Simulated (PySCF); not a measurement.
C₃H₇BrSi.
Geometry (PBE0-D3(BJ)/def2-SVP, Å), atoms numbered from 1 in this order:
```xyz
12
C3H7BrSi angstrom
Br     2.6807    0.5390   -1.0075
Si     0.7746    0.2068    0.1047
C     -0.7805    1.0928   -0.4807
C     -1.5024   -0.2662   -0.2593
C     -0.3121   -1.2640   -0.3483
H      1.0900    0.3423    1.5566
H     -1.1841    1.9679    0.0464
H     -0.7012    1.3311   -1.5534
H     -2.3167   -0.4685   -0.9738
H     -1.9472   -0.2984    0.7484
H     -0.1320   -1.5829   -1.3869
H     -0.3614   -2.1557    0.2915
```

Jobs on this species (12 atoms, 74 electrons) with PySCF (density fitting). Hardware of each: an Arm Neoverse N1 with one thread, shared host. Times come from a shared host and carry two figures at best. Peak memory is the resident size of the whole Python process, interpreter and libraries included.

Question: Rank these jobs by wall time, shortest first.
A. delta-SCF UKS SCAN, def2-TZVP on the ionised atom, pcseg-1 elsewhere, spin-free X2C; ΔSCF core ionisation, 4 holes; 141 basis functions
B. PBE0-D3(BJ)/def2-SVP, grid level 1; geometry optimisation from a GFN2-xTB start shaken at random; 127 basis functions
C. delta-SCF UKS B3LYP, pcX-2 on the ionised atom, pcseg-1 elsewhere, spin-free X2C; ΔSCF core ionisation, 4 holes; 164 basis functions

Answer: A (41 s), C (67 s), B (2.6 min).

All jobs:

| level and settings | work | basis functions | SCF cycles | wall time | peak memory |
| --- | --- | --- | --- | --- | --- |
| delta-SCF UKS PBE, pcX-2 on the ionised atom, pcseg-1 elsewhere, spin-free X2C | ΔSCF core ionisation, 4 holes | 164 | 57 | 30 s | 0.50 GiB |
| delta-SCF UKS SCAN, pcX-1 on the ionised atom, pcseg-1 elsewhere, spin-free X2C | ΔSCF core ionisation, 4 holes | 144 | 59 | 37 s | 0.43 GiB |
| delta-SCF UKS SCAN, def2-TZVP on the ionised atom, pcseg-1 elsewhere, spin-free X2C | ΔSCF core ionisation, 4 holes | 141 | 57 | 41 s | 0.44 GiB |
| delta-SCF UKS HF, pcX-2 on the ionised atom, pcseg-1 elsewhere, spin-free X2C | ΔSCF core ionisation, 4 holes | 164 | 53 | 41 s | 0.56 GiB |
| delta-SCF UKS SCAN, pcX-2 on the ionised atom, pcseg-1 elsewhere, non-relativistic | ΔSCF core ionisation, 4 holes | 164 | 58 | 43 s | 0.50 GiB |
| delta-SCF UKS SCAN, pcX-2 on the ionised atom, pcseg-1 elsewhere, spin-free X2C | ΔSCF core ionisation, 4 holes | 164 | 58 | 47 s | 0.49 GiB |
| delta-SCF UKS PBE0, pcX-2 on the ionised atom, pcseg-1 elsewhere, spin-free X2C | ΔSCF core ionisation, 4 holes | 164 | 52 | 64 s | 0.64 GiB |
| delta-SCF UKS B3LYP, pcX-2 on the ionised atom, pcseg-1 elsewhere, spin-free X2C | ΔSCF core ionisation, 4 holes | 164 | 52 | 67 s | 0.65 GiB |
| PBE0-D3(BJ)/def2-SVP, grid level 1 | geometry optimisation from a GFN2-xTB start shaken at random | 127 | 79 | 2.6 min | 0.54 GiB |

Q: What do all jobs in the table cost together?

A: About 8.8 min; the longest takes about 30 % of that, and about 5.2 times as long as the shortest.
